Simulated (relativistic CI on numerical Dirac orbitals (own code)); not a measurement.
## The 79-electron sequence from Au to Cf¹⁹⁺

Calculated at this level of theory: Dirac-Coulomb-Breit CI, KLI orbitals optimised for each configuration, model QED (radiative potential, 1s self-energy scaled to tabulated hydrogen-like ionisation energies), unscaled Slater integrals (own radial code, finite nucleus).

CI space (outside the closed core [Xe] 4f14): 5d¹⁰6s, 5d¹⁰5f, 5d¹⁰6p, 5d¹⁰6d, 5d⁹6s5f, 5d¹⁰6f, 5d⁹6s². Levels of other configurations are missing.

Energies above each ion's lowest level, in eV. Levels are followed by their leading LS label, which can pass from one level to another where the coupling changes.

```
  Ion  5d¹⁰6s ²S1/2  5d⁹6s² ²D5/2  5d⁹6s² ²D3/2  5d¹⁰6p ²P°1/2  5d¹⁰6p ²P°3/2  5d¹⁰6d ²D3/2  5d¹⁰6d ²D5/2
   Au             0        1.3271        2.7774         3.9642         4.2969        6.0681        6.0738
  Hg⁺             0        4.8143        6.5957         5.8908         6.8784        11.545        11.596
 Tl²⁺             0        8.8244        10.972         7.4924         9.1936        16.681        16.816
 Pb³⁺             0         13.26        15.806         8.9202         11.412        21.645        21.889
 Bi⁴⁺             0        18.061        21.038         10.282         13.637        26.526          26.9
 Po⁵⁺             0        23.187        26.625         11.635         15.927        31.378          31.9
 At⁶⁺             0        28.608        32.535         12.987         18.295        36.243        36.925
 Rn⁷⁺             0        34.304        38.732         14.333         20.745         41.16        41.998
 Fr⁸⁺             0        40.251        45.078         15.679         23.289        46.273        47.146
 Ra⁹⁺             0        46.434        52.379         17.022         25.932        50.775        52.385
Ac¹⁰⁺             0        52.833        59.343         18.368         28.684        55.962        57.735
Th¹¹⁺             0        59.437        66.643         19.711         31.546        61.163        63.211
Pa¹²⁺             0        66.201        74.198         21.063         34.538         66.46        68.854
Cm¹⁷⁺             0        103.27        115.35         27.895         51.618        94.864        98.775
Bk¹⁸⁺             0        111.03        124.17         29.287         55.525        101.02         105.4
Cf¹⁹⁺             0        118.93        133.17         30.685         59.615        107.35        112.22
```

The lowest level keeps the configuration 5d¹⁰6s and J = 1/2 throughout.

Between Z = 91 and 98 the energy of 5d⁹6s² ²D5/2 follows a local power law Z^7.9. For orientation: electrostatic splittings inside a shell grow about linearly with the screened charge, excitations that change n as its square, and fine structure as its fourth power; written in Z itself the exponents are larger, since the screened charge grows faster in proportion.

The members near neutrality are the least accurate: they can be off by several eV, miss lower levels of configurations outside the list, or start from a wrong lowest level.

Run times: 16 timed runs behind this took 0.65 to 0.95 s of wall time each (median 0.7 s), on one thread (processor not recorded).
